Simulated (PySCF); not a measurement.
Species: TaCpMe4, C₉H₁₇Ta (singlet state).
Bonds: Ta1–C2, Ta1–C3, Ta1–C4, Ta1–C5, Ta1–C6, Ta1–C12, Ta1–C16, Ta1–C20, Ta1–C24, C2–C3, C2–C6, C3–C4, C4–C5, C5–C6. Hydrogens: H7 on C2; H8 on C3; H9 on C4; H10 on C5; H11 on C6; H13, H14, H15 on C12; H17, H18, H19 on C16; H21, H22, H23 on C20; H25, H26, H27 on C24.

NICS = −σ at a ghost point: NICS(0) at the centroid of the ring atoms, NICS(1) 1 Å to either side along the normal of their mean plane, zz for the tensor component along that normal. Level: GIAO KT2/pcSseg-1 (def2-TZVP on Ta) (PySCF, non-relativistic apart from core potentials, gas phase) on the PBE0-D3(BJ)/def2-SVP geometry, one conformer. Atoms past krypton carry core potentials. Spin–orbit coupling is left out although an atom past zinc is present.

Ring bond lengths (Å): C2–C3 1.415, C3–C4 1.418, C4–C5 1.421, C5–C6 1.417, C6–C2 1.415.

Q: Give the NICS values of each ring in ppm.

A: 
```
          ring                   type  NICS(0)  NICS(1), two faces  NICS(1)zz, two faces  rms pucker (Å)  centre to ring atoms, mean (Å)
C2–C3–C4–C5–C6  5-membered carbocycle    -18.3       -10.7 / -25.0          -24.7 / 29.1            0.00                            1.21
```

Q: What can be read from them?

A: 
- C2–C3–C4–C5–C6: mean NICS(1)zz 2.2 ppm, near zero. C2, C3, C4, C5, C6 have four or more neighbours; no verdict on aromaticity is drawn. Ta1, outside the ring, lies only 1.16 Å from a NICS(1) probe, which then mostly feels that atom. The two faces differ by 53.8 ppm, so no symmetry operation interchanges them.

Q: What is the mean of the two in-plane components of NICS at the second NICS(1) probe listed for ring C2–C3–C4–C5–C6, 1 Å off the ring?

A: The isotropic value is a third of the trace: (3 × -25.0 − (29.1))/2 = -52.0 ppm.

Q: List the ring angles.

A: 
- C2–C3–C4–C5–C6: C2 108.1°, C3 108.0°, C4 107.9°, C5 107.9°, C6 108.1°; sum 540.0° against 540° for a flat convex ring.

Q: How do the values depend on the level or the medium?

A: 
```
                               level  NICS(0), C2–C3–C4–C5–C6  mean NICS(1)zz, C2–C3–C4–C5–C6
 KT2/pcSseg-1 (def2-TZVP on Ta), gas                    -18.3                             2.2
PBE0/pcSseg-1 (def2-TZVP on Ta), gas                    -19.0                            -2.1
```

The geometry is the same throughout.

Wall-clock times with 27 atoms in the input: KT2/pcSseg-1 Ta:def2-TZVP NMR shielding, 50 s; PBE0/pcSseg-1 Ta:def2-TZVP NMR shielding, 53 s. They ran on 2 threads of Intel Xeon 6975P-C. Each time covers all that its run computed. The machines were shared with other jobs, which can slow a run.
